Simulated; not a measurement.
Species: La11+. Configuration: [Kr] 4d10. All-electron calculation, non-relativistic Kohn-Sham, exchange-only B88, spin-polarised, spherical densities, point nucleus; relativity is left out, which matters for an element this heavy. Program: a radial shooting solver on a logarithmic mesh with Libxc functionals.

Unscreened Slater integrals over Kohn-Sham orbitals (eV). They are taken over the spin-up orbitals.

F0(4d,4d): 32.911
F2(4d,4d): 16.879
F4(4d,4d): 11.337
F0(4d,4p): 33.894
F2(4d,4p): 17.535
G1(4d,4p): 22.236
G3(4d,4p): 13.984
F0(4d,4s): 34.325
G2(4d,4s): 17.245
F0(4d,3d): 43.210
F2(4d,3d): 10.594
F4(4d,3d): 4.9958
G0(4d,3d): 3.3452
G2(4d,3d): 4.0643
G4(4d,3d): 3.1497
F0(4p,4p): 35.008
F2(4p,4p): 18.459
F0(4p,4s): 35.479
G1(4p,4s): 24.283
F0(4p,3d): 45.054
F2(4p,3d): 11.353
G1(4p,3d): 3.6063
G3(4p,3d): 3.5629
F0(4s,4s): 35.979
F0(4s,3d): 45.901
G2(4s,3d): 3.6609
F0(3d,3d): 94.864
F2(3d,3d): 47.956
F4(3d,3d): 30.757

Time and hardware: the calculation behind this took 0.21 s of wall time on one thread (processor not recorded).
